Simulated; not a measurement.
Kinetic energies: the exact non-interacting value of the Kohn-Sham orbitals and orbital-free approximations, as 100 (|E| - |E exact|)/|E exact|, negative where the magnitude is too small. Species: Be [He] 2s2; Ar [Ar]; Rg [Rn] 5f14 6d10 7s1; Hg44+ [Kr]. All-electron calculation, non-relativistic Kohn-Sham, exchange-only B88, spin-polarised, spherical densities, point nucleus. Program: a radial shooting solver on a logarithmic mesh with Libxc functionals. Every spin shell is full or empty, so the densities are truly spherical. Functionals are evaluated on that one density, not self-consistently.

| functional | Be | Ar | Rg | Hg44+ |
|---|---|---|---|---|
| exact (hartree) | 14.5664 | 526.800 | 40076.4 | 17121.4 |
| Thomas-Fermi | -10.23 | -7.06 | -4.14 | -5.05 |
| TF + vW/9 | +0.17 | -0.57 | -0.62 | -0.76 |
| TF + vW/5 | +8.49 | +4.63 | +2.20 | +2.67 |
| LC94 | +0.13 | +0.15 | +0.04 | -0.04 |
| Thakkar | +0.37 | -0.10 | -0.86 | -0.76 |
| LKT | +54.37 | +29.09 | +14.08 | +17.53 |
| DePristo-Kress | -1.35 | +0.08 | -0.20 | -0.22 |
| Ernzerhof | +2.27 | 0.00 | -0.45 | -0.49 |

Cost: 4 timed runs behind this needed 0.06 to 0.25 s of wall time each, on one thread (processor not recorded).
